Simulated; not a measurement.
The numbers below are computed, except where a source is named.
Species: W V. Configuration: [Xe] 4f14 5d2.

Code: a radial shooting solver on a logarithmic mesh with Libxc functionals. Model: Dirac Kohn-Sham, B86b exchange with PBE correlation, spin-unpolarised, spherical densities, finite nucleus; open shells fill j = l - 1/2 first; Fermi nuclear charge, rms radius 5.3658 fm.

Energy parts (hartree):
| part | energy |
|---|---|
| total | -16161.4012 |
| kinetic | 18200.3772 |
| electron-nucleus | -40249.6821 |
| Hartree | 6212.9408 |
| exchange-correlation | -325.0371 |

Orbitals (lengths in bohr, moments of r in powers of bohr):
orbital  occ.  eigenvalue (hartree)      <r>      <r^2>   <1/r>
1s1/2       2             -2551.183  0.01835  0.0004631   87.05
2s1/2       2             -441.3691  0.07695   0.007063   21.18
2p1/2       2             -422.2266  0.06365   0.005042   21.15
2p3/2       4             -372.5082  0.07161   0.006242   17.77
3s1/2       2             -102.8691   0.2006    0.04612   7.777
3p1/2       2             -94.32296   0.1905    0.04232   7.693
3p3/2       4             -83.57157   0.2053    0.04890   6.818
3d3/2       4             -69.15119   0.1796    0.03791   6.711
3d5/2       6             -66.81308   0.1842    0.03972   6.504
4s1/2       2             -22.48331   0.4495     0.2283   3.267
4p1/2       2             -18.93482   0.4546     0.2354   3.157
4p3/2       4             -16.44417   0.4878     0.2708   2.853
4d3/2       4             -10.60915   0.5047     0.2954   2.638
4d5/2       6             -10.15021   0.5161     0.3088   2.565
4f5/2       6              -2.85059   0.6001     0.4501   2.105
4f7/2       8              -2.76808   0.6094     0.4647   2.074
5s1/2       2              -4.47014    1.060      1.261   1.272
5p1/2       2              -3.40672    1.159      1.515   1.149
5p3/2       4              -3.03202    1.251      1.766   1.047
5d3/2       2              -1.61620    1.644      3.098  0.7801
5d5/2       0              -1.57652    1.682      3.241  0.7604
6s1/2       0              -1.39951    2.458      6.721  0.5250
6p1/2       0              -1.12973    2.783      8.627  0.4625
6p3/2       0              -1.06153    2.945      9.656  0.4355

The highest occupied level is 5d3/2 at -43.979 eV. The density falls to 0.001 e/bohr^3 at r = 3.14 bohr. The electron density at the nucleus is 1.425e+06 e/bohr^3. For comparison, the ionisation energy in NIST's Atomic Spectra Database is 51.6 eV (semi-empirical). In exact Kohn-Sham theory the highest level is minus the ionisation energy, but local and semilocal functionals leave it too shallow, through self-interaction and a potential that decays too fast; potentials with the right tail come closer.

Beside tabulated values, note that spin-unpolarised runs miss the spin-polarisation part of the exchange energy of open shells.

Run time: the run behind this took 0.09 s of wall time on one thread (processor not recorded).
